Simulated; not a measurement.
Computed with an electronic-structure code on PBE0-D4/def2-TZVP structures; ΔE is electronic, products minus reactants. CBS: MP2 limit from def2 TZ/QZ plus the TZ coupled-cluster correction, frozen cores. Functionals use def2-TZVPP. B3LYP here is the variant with VWN-RPA as its local correlation; programs differ in this. For Br outer-core shells are correlated without core-valence functions, which leaves a few kJ/mol of doubt a bond. Scalar relativity is left out up to krypton. One conformer a species, not always the lowest.

Reaction (redistribution): `C[SiH2]BBr` + `FB[SiH3]` → `FBBr` + `C[SiH2]B[SiH3]`

Is it downhill or uphill in electronic energy at CCSD(T)/CBS, and by how much? (Estimate.)

Computed: Downhill: ΔE = -0.06 eV.

What do these levels give: PBE-D4, PBE0-D4, ωB97X-V, ωB97M-V, r2SCAN, PBE0, B3LYP, MP2/def2-TZVPP, SCS-MP2/def2-TZVPP, CCSD(T)/def2-TZVPP, SCS-MP2/def2-QZVPP, HF/CBS(def2)? (An estimate is asked.)

Computed: PBE-D4 -0.09, PBE0-D4 -0.10, ωB97X-V -0.07, ωB97M-V -0.09, r2SCAN -0.11, PBE0 -0.09, B3LYP -0.06, MP2/def2-TZVPP -0.07, SCS-MP2/def2-TZVPP -0.06, CCSD(T)/def2-TZVPP -0.07, SCS-MP2/def2-QZVPP -0.05, HF/CBS(def2) -0.08 eV.

Largest T1 diagnostic among the species: 0.014.

Wall times of runs on species here (4 to 13 atoms): PBE-D4/def2-TZVPP single point (4 runs), 1.2 to 4.4 s each on 2 to 4 threads; PBE0-D4/def2-TZVP vibrational analysis (2 runs), 35 to 65 s each on 2 threads. They ran on Arm Neoverse N1 or Intel Xeon at 2.6 GHz (where recorded). Some hosts were shared, and the program was a development build.
